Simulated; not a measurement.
Two isomers of C3H5FSn: A = `C#C[CH](F)[SnH3]`, B = `C=C=[C](F)[SnH3]`.

Computed with an electronic-structure code on PBE0-D4/def2-TZVP structures; ΔE is electronic, products minus reactants. CCSD(T)/CBS is the MP2 limit (def2-TZVPP, def2-QZVPP) plus CCSD(T) − MP2 in def2-TZVPP, frozen cores. Functionals use def2-TZVPP. def2 core potentials past Kr. For Sn outer-core shells are correlated without core-valence functions, which leaves a few kJ/mol of doubt a bond.

A:

```xyz
10

C     2.185    0.539   -0.948
C     1.001    0.334   -0.930
C    -0.409    0.066   -0.836
F    -1.164    1.166   -1.235
Sn   -0.944   -0.423    1.233
H     3.233    0.722   -0.980
H    -0.684   -0.773   -1.481
H    -2.631   -0.665    1.298
H    -0.469    0.884    2.213
H    -0.118   -1.850    1.666
```

B:

```xyz
10

C     2.091    0.098   -0.960
C     0.825    0.346   -0.784
C    -0.435    0.531   -0.526
F    -1.193    1.349   -1.299
Sn   -1.454   -0.404    1.108
H     2.857    0.713   -0.496
H     2.423   -0.725   -1.587
H    -2.079    0.809    2.130
H    -0.310   -1.363    1.924
H    -2.726   -1.354    0.489
```

(1) Which isomer does CCSD(T)/CBS put lower? Give the gap. (An estimate is asked.)

(2) Give E(B) − E(A) in kcal/mol with PBE-D4, PBE0-D4, CCSD/def2-TZVPP, ωB97M-V, MP2/def2-TZVPP, B2PLYP, r2SCAN-D4. (An estimate is asked.)

Largest T1 diagnostic: 0.014.

Answers

(1) The program gave: B, by 3.2 kcal/mol.

(2) The program gave: PBE-D4 -8.2, PBE0-D4 -6.8, CCSD/def2-TZVPP -3.3, ωB97M-V -4.9, MP2/def2-TZVPP -0.7, B2PLYP -4.2, r2SCAN-D4 -7.3. None reverses the order clearly.

From PBE to PBE0 (25 % exact exchange), in def2-TZVPP and without D4, E(B) − E(A) moves by +1.3 kcal/mol.

Wall-clock times of runs on species here (10 atoms): PBE-D4/def2-TZVPP single point (2 runs), 1 to 1.1 s each; PBE0-D4/def2-TZVPP single point (2 runs), 1.2 to 1.9 s each; r2SCAN-D4/def2-TZVPP single point (2 runs), 1.6 s each; MP2/def2-QZVPP single point (2 runs), 7.5 to 9 s each; PBE0-D4/def2-TZVP relaxation (2 runs), 19 to 50 s each; CCSD(T)/def2-TZVPP single point (2 runs), 64 to 67 s each. They ran on 4 threads of AMD EPYC 9R45. The hosts were shared, and the program was a development build.
